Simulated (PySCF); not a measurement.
Gas-phase reaction: Ga₂H₆ + C₄H₆ (cyclic) + N₂ = 2 GaNH₂ + C₄H₈ (1-butene)

Computed with PySCF and rigid-rotor harmonic-oscillator thermochemistry at 1 bar. † marks an energy on the PBE0/def2-TZVP geometry and frequencies; other levels use their own. MP2 and CCSD(T) freeze the core. 6-31G* has spherical d functions here. All species are closed-shell singlets. B3LYP is the form with VWN-RPA correlation. Ga: all electrons, no relativistic terms. Ga₂H₆, GaNH₂: computed as isolated molecules; such fragments, hydroxides, amides, oligomers or adducts are transient or little studied in the gas. MP2 isn't extrapolated to the basis-set limit. CCSD(T) isn't extrapolated to the basis-set limit.

```json
[
 {"level": "B3LYP/6-31G*", "ΔH°(298 K), kJ": "…"},
 {"level": "B3LYP/def2-TZVP†", "ΔH°(298 K), kJ": "-179"},
 {"level": "CCSD(T)/def2-SVP†", "ΔH°(298 K), kJ": "-84"},
 {"level": "MP2/def2-SVP†", "ΔH°(298 K), kJ": "…"},
 {"level": "PBE0/def2-QZVP†", "ΔH°(298 K), kJ": "-157"},
 {"level": "PBE0/def2-SVP†", "ΔH°(298 K), kJ": "-132"},
 {"level": "PBE0/def2-TZVP", "ΔH°(298 K), kJ": "-145"},
 {"level": "r2SCAN/def2-TZVP†", "ΔH°(298 K), kJ": "…"},
 {"level": "ωB97X-V/def2-TZVP†", "ΔH°(298 K), kJ": "…"}
]
```

### Question
Fill in the missing entries.

### Answer

- B3LYP/6-31G*, ΔH°(298 K), kJ: -170
- MP2/def2-SVP†, ΔH°(298 K), kJ: -71
- r2SCAN/def2-TZVP†, ΔH°(298 K), kJ: -127
- ωB97X-V/def2-TZVP†, ΔH°(298 K), kJ: -111
